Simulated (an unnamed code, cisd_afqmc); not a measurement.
Species: SrF, charge 1, singlet. SrF+ (SMILES [Sr+][F]).
B3LYP-D3(BJ)/def2-TZVP minimum from the unnamed code:
```xyz
2

Sr     0.0000     0.0000    -0.3866
F      0.0000     0.0000     1.6323
```
Charge +1, spin multiplicity 1.

Total energies in def2-SVP, 8 correlated electrons, 5 frozen orbitals. UHF or UKS for unpaired electrons; spin-orbit terms are left out. Cores are frozen in correlated methods (noble-gas shells, and filled d and f shells in the p block). Past Kr the def2 sets carry scalar-relativistic core potentials. AFQMC is phaseless with a CISD trial state; ± is one standard error, without the phaseless bias. Outlying blocks are dropped, and bars are widened where a walk drifts. Over all cases where full CI ran beside it in this data, AFQMC minus full CI had a median of +0.1 mEh and passed +0.4 mEh in a tenth of the cases. The spin of FSr+ ([F][Sr+], singlet) was assumed, and the state is the lowest solution found for it.

The bar of a AFQMC/CISD walk is widened from 0.26 to 0.33 mEh, since its error had not levelled off in the blocking analysis, or few joins of blocks were possible.

| method | program | energy (Eh) | minus CCSDTQ (mEh) |
|---|---|---|---|
| HF | unnamed code | -129.57922 | 211.30 |
| MP2 | unnamed code | -129.78841 | 2.11 |
| CCSD | unnamed code | -129.78667 | 3.85 |
| CCSD(T) | unnamed code | -129.78995 | 0.57 |
| CCSDT(Q) | unnamed code | -129.79061 | -0.09 |
| CCSDTQ | unnamed code | -129.79052 | 0.00 |
| AFQMC/CISD | cisd_afqmc | -129.7906 ± 0.0003 | -0.1 ± 0.3 |

Rough core times of the unnamed code's runs on a shared machine: CCSD(T) under 20 s, CCSDT(Q) under 20 s, CCSDTQ 2 min.
